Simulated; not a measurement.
All-electron atom: Th+ in [Rn] 6d1 7s2. Calculated with a radial shooting solver on a logarithmic mesh with Libxc functionals: Dirac Kohn-Sham, BP86, spin-unpolarised, spherical densities, finite nucleus; open shells fill j = l - 1/2 first; Fermi nuclear charge, rms radius 5.7848 fm.

Spin-orbit splittings of the eigenvalues, e(l+1/2) - e(l-1/2), with zeta = 2 splitting/(2l+1) and mean radii in bohr:

2p: occ. 6; splitting (eV) 3434; zeta (eV) 2289; <r> j=l-1/2 0.04745; <r> j=l+1/2 0.05741
3p: occ. 6; splitting (eV) 786.3; zeta (eV) 524.2; <r> j=l-1/2 0.1430; <r> j=l+1/2 0.1610
3d: occ. 10; splitting (eV) 161.4; zeta (eV) 64.55; <r> j=l-1/2 0.1390; <r> j=l+1/2 0.1443
4p: occ. 6; splitting (eV) 202.6; zeta (eV) 135.1; <r> j=l-1/2 0.3303; <r> j=l+1/2 0.3663
4d: occ. 10; splitting (eV) 37.49; zeta (eV) 14.99; <r> j=l-1/2 0.3643; <r> j=l+1/2 0.3752
4f: occ. 14; splitting (eV) 9.557; zeta (eV) 2.730; <r> j=l-1/2 0.3676; <r> j=l+1/2 0.3731
5p: occ. 6; splitting (eV) 46.44; zeta (eV) 30.96; <r> j=l-1/2 0.7287; <r> j=l+1/2 0.8077
5d: occ. 10; splitting (eV) 6.836; zeta (eV) 2.734; <r> j=l-1/2 0.9135; <r> j=l+1/2 0.9419
6p: occ. 6; splitting (eV) 7.951; zeta (eV) 5.300; <r> j=l-1/2 1.711; <r> j=l+1/2 1.929
6d: occ. 1; splitting (eV) 0.6259; zeta (eV) 0.2504; <r> j=l-1/2 2.799; <r> j=l+1/2 2.914

The run behind this needed 0.25 s on one thread of Arm Neoverse N1. The host was shared with other jobs.
